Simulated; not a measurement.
Species: C₅H₅, SMILES `C1=C[CH+]C=C1` (charge 1, multiplicity 3).

Q: Give a relaxed geometry from B3LYP-D3(BJ)/def2-TZVP.

A: This is not unique; one that fits is the end point of this relaxation (other conformers can exist; outside a Z-matrix the atoms follow the SMILES, hydrogens last).
Z-matrix (Å, degrees):
```
C
H 1 1.0800
C 1 1.4204 2 126.00
H 3 1.0800 1 126.00 2 0.00
C 1 1.4204 2 126.00 3 180.00
H 5 1.0800 1 126.00 2 0.00
C 5 1.4204 6 126.00 1 -180.00
H 7 1.0800 5 126.00 6 0.00
C 7 1.4204 8 126.00 5 180.00
H 9 1.0800 7 126.00 8 0.00
```
